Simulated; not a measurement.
`[Cl][AlH][GeH3]` + `BOC(C)=O` → `BO[C](=O)[GeH3]` + `[CH3][AlH][Cl]`  (redistribution)

Gas-phase electronic energies from the program, PBE0-D4/def2-TZVP geometries. CBS: MP2 limit from def2 TZ/QZ plus the TZ coupled-cluster correction, frozen cores. Functionals use def2-TZVPP. HSE06 is defined as in plane-wave codes. For Ge outer-core shells are correlated without core-valence functions, which leaves a few kJ/mol of doubt a bond. Scalar relativity is left out up to krypton.

`[Cl][AlH][GeH3]`:

Cartesian coordinates in Å:
```
Cl 0.606 2.517 1.380
Al -0.430 1.315 0.002
Ge 0.226 -1.061 -0.118
H -1.551 2.029 -0.852
H 1.709 -1.204 -0.504
H 0.043 -1.753 1.245
H -0.602 -1.844 -1.153
```

`BOC(C)=O`:

```xyz
10

B     0.732    1.445   -1.199
O     0.730    0.420   -0.299
C    -0.388    0.080    0.430
C    -0.357   -1.362    0.812
O    -1.225    0.874    0.726
H     1.794    1.710   -1.673
H    -0.287    1.990   -1.496
H    -0.305   -1.981   -0.086
H    -1.241   -1.611    1.394
H     0.547   -1.563    1.391
```

`BO[C](=O)[GeH3]`:

Cartesian coordinates in Å:
```
B -1.133 1.779 -0.676
O -0.643 0.817 0.164
C -0.339 -0.457 -0.266
O -0.944 -1.000 -1.133
Ge 1.159 -1.246 0.791
H -1.470 2.797 -0.153
H -1.165 1.588 -1.853
H 0.728 -1.300 2.261
H 2.381 -0.334 0.634
H 1.426 -2.644 0.232
```

`[CH3][AlH][Cl]`:

```xyz
7

C    -0.132   -0.793   -0.485
Al    0.014    0.888    0.469
Cl    1.733    1.276    1.619
H    -1.024   -1.340   -0.164
H     0.736   -1.437   -0.335
H    -0.246   -0.618   -1.560
H    -1.083    2.023    0.456
```

(1) Is it downhill or uphill in electronic energy at CCSD(T)/CBS, and by how much? (Best estimate.)

(2) What do these levels give: PBE-D4, revPBE-D4, r2SCAN-D4, HSE06-D4, BHLYP-D4, ωB97M-V, PBE, BLYP, HF/def2-SVP, CCSD(T)/def2-SVP, CCSD/def2-TZVPP, MP2/def2-QZVPP? (Estimate.)

Largest T1 diagnostic among the species: 0.015.

Results:

(1) Computed: Uphill: ΔE = +8.0 kcal/mol.

(2) Computed: PBE-D4 9.0, revPBE-D4 8.3, r2SCAN-D4 8.6, HSE06-D4 10.2, BHLYP-D4 9.3, ωB97M-V 7.4, PBE 9.1, BLYP 7.0, HF/def2-SVP 11.6, CCSD(T)/def2-SVP 10.5, CCSD/def2-TZVPP 8.3, MP2/def2-QZVPP 6.6 kcal/mol.

Leaving LDA and LC-ωPBE aside and taking each functional with its dispersion term where it has one, the values, not all of them listed here, spread over 3.6 kcal/mol, from BLYP-D4 to PBE0-D4. LDA lies +1.6 kcal/mol from PBE without D4. From BLYP to BHLYP (50 % exact exchange), in def2-TZVPP and without D4, ΔE moves by +2.4 kcal/mol. In def2-TZVPP, CCSD(T) changes the Hartree–Fock value by −2.9 kcal/mol (the triples alone add −0.6 kcal/mol) and MP2 changes it by −4.2 kcal/mol.

Wall-clock times of runs on species here (7 to 10 atoms): revPBE-D4/def2-TZVPP single point (4 runs), 1.4 to 2.1 s each on 2 to 4 threads; BHLYP-D4/def2-TZVPP single point (4 runs), 1.9 to 3.6 s each on 2 to 4 threads; LC-wPBE/def2-TZVPP single point (2 runs), 1.9 to 2.9 s each on 4 threads; r2SCAN-D4/def2-TZVPP single point (4 runs), 2.6 to 5.5 s each on 2 to 4 threads; MP2/def2-QZVPP single point (4 runs), 11 to 27 s each on 2 to 4 threads; PBE0-D4/def2-TZVP vibrational analysis (4 runs), 51 s to 2.5 min each on 2 to 4 threads. The processor was Arm Neoverse V1 (where recorded). Some hosts were shared, so the times are rough. The program was a development build.
